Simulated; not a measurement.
Reactions of CH8GeOSi (`O[SiH2][CH2][GeH3]`).

Isolated molecules relaxed with PBE0-D4/def2-TZVP; ΔE leaves out vibrations. CCSD(T)/CBS is the MP2 limit (def2-TZVPP, def2-QZVPP) plus CCSD(T) − MP2 in def2-TZVPP, frozen cores. This one scheme is used for every species. Functionals use def2-TZVPP. For Ge outer-core shells are correlated without core-valence functions, which leaves a few kJ/mol of doubt a bond. Scalar relativity is left out up to krypton. Each species was taken in one conformer, which may not be the lowest.

| reaction | r2SCAN-D4 (eV) | CCSD/CBS(def2) (eV) | ωB97M-V (eV) | CCSD(T)/CBS(def2) (eV) |
| --- | --- | --- | --- | --- |
| `O[SiH2][CH2][GeH3]` + `N[SiH3]` → `[SiH3]N[CH2][GeH3]` + `O[SiH3]` | 1.07 | 1.06 | 1.06 | 1.06 |
| `O[SiH2][CH2][GeH3]` + `PS` → `O[SiH2]PS` + `[CH3][GeH3]` | -0.24 | -0.15 | -0.16 | -0.17 |
| `O[SiH2][CH2][GeH3]` + `FBS` → `O[SiH2]SBF` + `[CH3][GeH3]` | -0.64 | -0.58 | -0.60 | -0.59 |
| `O[SiH2][CH2][GeH3]` + `FCF` → `O[SiH2]C(F)F` + `[CH3][GeH3]` | 0.32 | 0.37 | 0.33 | 0.38 |
| `O[SiH2][CH2][GeH3]` + NH₃ → `N[CH2][GeH3]` + `O[SiH3]` | 1.10 | 1.09 | 1.08 | 1.11 |
| `O[SiH2][CH2][GeH3]` + `OC(O)F` → `OC(F)[O][GeH3]` + `C[SiH2]O` | -0.47 | -0.41 | -0.46 | -0.41 |
| `O[SiH2][CH2][GeH3]` + `CN([SiH3])[SiH3]` → `[SiH3][N]([SiH3])[GeH3]` + `CC[SiH2]O` | -0.51 | -0.54 | -0.51 | -0.54 |
| `O[SiH2][CH2][GeH3]` + `C[SiH2][SiH](C)Cl` → `C[SiH2][CH2][GeH3]` + `C[SiH](Cl)[SiH2]O` | 0.11 | 0.11 | 0.11 | 0.11 |
| `O[SiH2][CH2][GeH3]` + `CO[SiH2]N` → `CO[SiH2]N[SiH2]O` + `[CH3][GeH3]` | -0.71 | -0.69 | -0.70 | -0.69 |
| `O[SiH2][CH2][GeH3]` + `N[SiH](O)O` → `O[SiH](O)[NH][GeH3]` + `C[SiH2]O` | -0.20 | -0.19 | -0.20 | -0.18 |

Largest T1 diagnostic: 0.014, for `FBS`.

Wall times of runs on species here (4 to 15 atoms): PBE0-D4/def2-TZVPP single point (26 runs), 0.45 to 6.5 s each on 2 to 4 threads, plus one NVIDIA H100 GPU for 4 of the runs; PBE0-D4/def2-TZVP vibrational analysis (17 runs), 7 s to 4.9 min each on 2 to 4 threads. They ran on various AMD EPYC, Arm Neoverse and Intel Xeon processors (where recorded). Some hosts and some GPUs were shared with other jobs. The program was a development build.
